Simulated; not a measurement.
Species: Cr+. Configuration: [Ne] 3p6 3d5 4s2 (not the ground configuration).

Calculated with a radial shooting solver on a logarithmic mesh with Libxc functionals: scalar-relativistic Kohn-Sham, BLYP, spin-polarised, spherical densities, point nucleus; open shells are filled with parallel spins first.

Energy parts (hartree):
| part | energy |
|---|---|
| total | -1045.23755 |
| kinetic | 1055.88118 |
| electron-nucleus | -2478.85340 |
| Hartree | 425.92676 |
| exchange-correlation | -48.19209 |

Orbitals (lengths in bohr, moments of r in powers of bohr; <r^-3> diverges for s and p1/2):
orbital  occ.  eigenvalue (hartree)  <r^-3>
1s down     1             -217.2106       -
1s up       1             -217.2103       -
2s up       1             -25.41475       -
2s down     1             -25.33364       -
2p up       3             -21.51497   362.6
2p down     3             -21.45252   364.2
3p up       3              -2.47271   46.34
3p down     3              -2.26765   45.09
3d up       5              -0.82824   4.073
3d down     0              -0.64718   3.745
4s up       1              -0.49979       -
4s down     1              -0.46499       -

The highest occupied level is 4s down at -12.653 eV. The configuration is held as typed, so some empty levels lie below it. The density falls to 0.001 e/bohr^3 at r = 4.21 bohr.

Run time: the calculation behind this needed 0.15 s on one thread (processor not recorded).
